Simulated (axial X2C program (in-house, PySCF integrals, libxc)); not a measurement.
## RgBr with a deliberately poor setting

Computed with an in-house all-electron X2C program for linear molecules (integrals from PySCF).

Input:
```json
{
 "zs": [
  111,
  35
 ],
 "q": 0,
 "bas": [
  "dyall-v2z",
  "dyall-v2z"
 ],
 "levels": [
  "PBE0",
  "HF",
  "PBE50",
  "BLYP"
 ],
 "cc": false,
 "r0": 2.35,
 "npts": 10,
 "nst": 2,
 "ntry": 6,
 "opt": {
  "nrad": 45,
  "nth": 10
 }
}
```
```bash
python so2c_b.py task.json out
```

Keys: zs atomic numbers; q charge; bas basis sets; levels methods; cc coupled cluster on or off; r0 starting distance in Å; npts points on the curve; nst determinants followed; ntry starts of the search; nrad radial grid points; nth angular grid points. HF also brings MP2.

Question: One numerical setting was spoiled on purpose. Which, and what came out?

Answer: Integration grid too coarse. The grid acts on the functional rows and the state search only. States: spin-free M_S = 0, Λ = 0; 2c Ω = 0. The apparent results, which are not to be taken for properties of RgBr:

```csv
Hamiltonian,level,points converged,Re (Å),ωe (cm⁻¹),De (eV),curve-fit residual (μEh)
spin-free,PBE0,10 of 10,2.329,296,1.85,2.1
spin-free,HF,10 of 10,2.338,306,0.33,0.047
spin-free,MP2,10 of 10,2.324,305,1.86,0.52
spin-free,PBE50,10 of 10,2.309,312,1.68,1.3
spin-free,BLYP,10 of 10,2.390,256,1.72,3.1
2c,PBE0,10 of 10,2.351,267,1.34,2.3
2c,HF,10 of 10,2.359,279,-0.15,0.059
2c,MP2,10 of 10,2.326,296,1.13,0.3
2c,PBE50,10 of 10,2.324,288,1.15,1.3
2c,BLYP,10 of 10,2.435,218,1.24,6.7
```

Run times: 11 timed runs behind this (inputs of 2 atoms) needed 1.4 to 41 s of wall time each (median 5.8 s), on one thread of Arm Neoverse V1. The hosts were shared with other jobs.
